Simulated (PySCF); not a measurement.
One of the candidates below gave these computed data.

All candidates are C2H11FN2Si2.

- UV, strongest line: among the 8 lowest singlet transitions: S8 at 7.49 eV (166 nm, f = 0.024) [TDDFT PBE0/def2-SVPD]
- Rotational structure: rotational constants A, B, C: 6.653, 0.560, 0.534 GHz [GFN2-xTB]
- UV, first state: lowest singlet excitation: 5.88 eV (211 nm, f = 0.010) [TDDFT PBE0/def2-SVPD]
- Polarisability: 91.4 au [PBE0/def2-SVPD]
- 1H NMR: chemical shifts (computed TMS as zero) by class: 5.30 (2 H), 4.96 (2 H), 3.05 (2 H), 1.19 (2 H), 0.42 (2 H), -0.09 (1 H) ppm [GIAO PBE0/pcSseg-1]
- NMR, other nuclei: isotropic shieldings of nuclei other than C and H, by class: 215 (1 N), 254 (1 N), 376 (1 F), 359 (1 Si), 388 (1 Si) ppm [GIAO PBE0/pcSseg-1]
- 13C NMR: chemical shifts (computed TMS as zero) by class: 44.0 (1 C), 26.4 (1 C) ppm [GIAO PBE0/pcSseg-1]

The electronic properties come from PySCF, for the isolated species, density fitting. Levels stand in brackets. Isolated species at its GFN2-xTB geometry (one conformer only). NMR values are class means; diastereotopic atoms form classes of their own.

Problem. Which candidate is it?
A. `N[Si@H](F)NCC[SiH3]`
B. `NCC[SiH2]N[SiH2]F`
C. `CN(C)[Si@H](F)N[SiH3]`

Solution. B. It is `NCC[SiH2]N[SiH2]F`. Numbering: `[NH2:1][CH2:2][CH2:3][SiH2:4][NH:5][SiH2:6][F:7]`. Its formula, C2H11FN2Si2, gives 0 degrees of unsaturation, so no ring and no π bond. 2 carbons fall into 2 classes; from least to most shielded: sp3 carbon bound to nitrogen [C2] (44.0 ppm), sp3 carbon bound to silicon [C3] (26.4 ppm). Hydrogen classes from least to most shielded: 2 H on a fluorine-bound silicon, Si6 (5.30 ppm), 2 H on an SiH2 silicon, Si4 (4.96 ppm), 2 H on an sp3 carbon bound to nitrogen, C2 (3.05 ppm), 2 H on an sp3 carbon bound to silicon, C3 (1.19 ppm), 2 H on a primary amine nitrogen, N1 (0.42 ppm), 1 H on a nitrogen bridging silicon atoms, N5 (-0.09 ppm). The other shieldings belong to: 215 ppm, primary amine nitrogen [N1]; 254 ppm, nitrogen bridging silicon atoms [N5]; 376 ppm, silicon-bound fluorine [F7]; 359 ppm, fluorine-bound silicon [Si6]; 388 ppm, SiH2 silicon [Si4]. The optimised geometry has point group C1 and is an asymmetric top.

The others, at the same levels:
- `N[Si@H](F)NCC[SiH3]` fails: its computed 13C shifts are 42.6 (1 C), 19.4 (1 C) ppm, 1H shifts are 4.90 (1 H), 3.93 (3 H), 3.45 (1 H), 2.86 (1 H), 1.57 (1 H), 1.18 (1 H), 0.87 (1 H), 0.46 (2 H) ppm and rotational constant A is 2.879 GHz (against 6.653 GHz).
- `CN(C)[Si@H](F)N[SiH3]` fails: it has 1 carbon class against 2; its computed 13C shifts are 38.4 (2 C) ppm, 1H shifts are 4.80 (1 H), 4.75 (3 H), 2.63 (6 H), 0.53 (1 H) ppm and rotational constant A is 3.244 GHz (against 6.653 GHz).

Each candidate is one conformer, not necessarily the lowest. Dipoles, sizes and rotational constants follow the conformer. The torsions of the flexible species, by atom-mapped SMILES:
- `[NH2:1][Si@H:2]([F:3])[NH:4][CH2:5][CH2:6][SiH3:7]`: N1–Si2–N4–C5 179°, Si2–N4–C5–C6 -75°, N4–C5–C6–Si7 -58°, H–N1–Si2–F3 -42°, H–N1–Si2–F3 -179°
- `[CH3:1][N:2]([CH3:3])[Si@H:4]([F:5])[NH:6][SiH3:7]`: C1–N2–Si4–F5 170°, N2–Si4–N6–Si7 -177°

The conformers of `NCC[SiH2]N[SiH2]F` aren't listed.

Timing: 5 timed runs behind this (inputs of 18 atoms) needed 26 s to 2 min of wall time each (median 69 s), on one thread of Arm Neoverse N1 (where recorded). Among them: PBE0/pcSseg-1 NMR shielding (3 runs), 26 to 69 s each; TDDFT PBE0/def2-SVPD, 88 s. The times give a sense of scale, and aren't a controlled comparison. Some hosts were shared, so the times are rough.
